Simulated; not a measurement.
Fr2+, 85 electrons, occupied as [Hg] 6p4 5f1 (not the ground configuration).

Calculated with a radial shooting solver on a logarithmic mesh with Libxc functionals: scalar-relativistic Kohn-Sham, SCAN, spin-unpolarised, spherical densities, finite nucleus; meta-GGA in the generalised Kohn-Sham scheme; Fermi nuclear charge, rms radius 5.6951 fm.

Energy parts (eV):
part                       energy
total                  -659887.11
kinetic                 759124.57
electron-nucleus      -1655521.86
Hartree                 248178.88
exchange-correlation    -11668.70

Orbitals (lengths in bohr, moments of r in powers of bohr):
| orbital | occ. | eigenvalue (eV) | <1/r> |
|---|---|---|---|
| 1s | 2 | -101441.9 | 111.3 |
| 2s | 2 | -18606.21 | 26.23 |
| 2p | 6 | -15732.43 | 22.51 |
| 3s | 2 | -4617.778 | 9.710 |
| 3p | 6 | -3803.913 | 8.644 |
| 3d | 10 | -3033.394 | 8.060 |
| 4s | 2 | -1138.161 | 4.206 |
| 4p | 6 | -870.6509 | 3.751 |
| 4d | 10 | -579.2077 | 3.382 |
| 4f | 14 | -264.0631 | 3.018 |
| 5s | 2 | -242.5043 | 1.833 |
| 5p | 6 | -163.6918 | 1.586 |
| 5d | 10 | -75.9253 | 1.274 |
| 6s | 2 | -45.2788 | 0.7498 |
| 6p | 4 | -27.9247 | 0.5961 |
| 5f | 1 | -7.5343 | 0.5114 |

The highest occupied level is 5f at -7.534 eV. Summed over all electrons, <r^2> = 61.31 bohr^2, which gives a Langevin (diamagnetic) susceptibility term of -48.6 x 10^-6 cm^3/mol. The density falls to 0.001 e/bohr^3 at r = 4.16 bohr. The electron density at the nucleus is 4.457e+06 e/bohr^3 (large components only).

Time and hardware: the run behind this took 0.15 s of wall time on one thread of Arm Neoverse V2. The host was shared, so the time is rough.
